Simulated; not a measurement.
Input (revPBE/def2-TZVPD):

Input:
```yaml
crystal:
  periodic: [false, false, false]
  atoms:
    - {symbol: V, position_ang: [0.25953695, -0.26135727, 0.26764394]}
    - {symbol: O, position_ang: [1.81796165, -0.58387375, -0.11201832]}
    - {symbol: O, position_ang: [-0.32948426, -0.91504337, 1.64699027]}
    - {symbol: Cl, position_ang: [-1.05159818, 1.05897377, -1.08444624]}
basis:
  gaussian:
    orbitals: def2-TZVPD
hamiltonian:
  xc: {name: revPBE}
total_charge: -1
magnetization: {spin_polarized: true, initial_magnetization: 1}
output: {forces: true}
```

End of the output:

```
integrals: 0.10 GiB planned
1101 factors; their error is unknown
mean field: 0.83 GiB planned
mean field evaluation 1: about -42301.2462 eV, gradient 4.1e1 eV
mean field evaluation 2: about -41938.2775 eV, gradient 3.3e2 eV
mean field evaluation 4: about -42305.9341 eV, gradient 1.7e1 eV
mean field evaluation 8: about -42306.8664 eV, gradient 9.5e-2 eV
mean field evaluation 16: about -42306.8590 eV, gradient 2.6e-4 eV
mean field evaluation 32: about -42306.5684 eV, gradient 1.2e0 eV
mean field -42306.85901140 eV, -1554.7483920498 hartree, gradient 1.0e-5 eV, S^2 0.759398; 4 other end points of the search recorded, 0 dependent functions left out
the calculation of the forces begins
reference -42306.85907051 eV, -1554.7483942222 hartree; 29, 28 occupied and 145, 146 virtual orbitals, 1101 factors
Total energy: -42306.85907051 eV, -1554.7483942222 hartree
Atom 0 at     0.259537    -0.261357     0.267644 Å, force    -0.444148     0.447263    -0.458021 eV/Å
Atom 1 at     1.817962    -0.583874    -0.112018 Å, force     0.636894    -0.201013    -0.044882 eV/Å
Atom 2 at    -0.329484    -0.915043     1.646990 Å, force    -0.121524    -0.317972     0.576350 eV/Å
Atom 3 at    -1.051598     1.058974    -1.084446 Å, force    -0.071222     0.071722    -0.073447 eV/Å
Dipole moment:    -0.230094     0.231708    -0.237282 e Å
```

The spin state was set by rule; other spins were not relaxed.
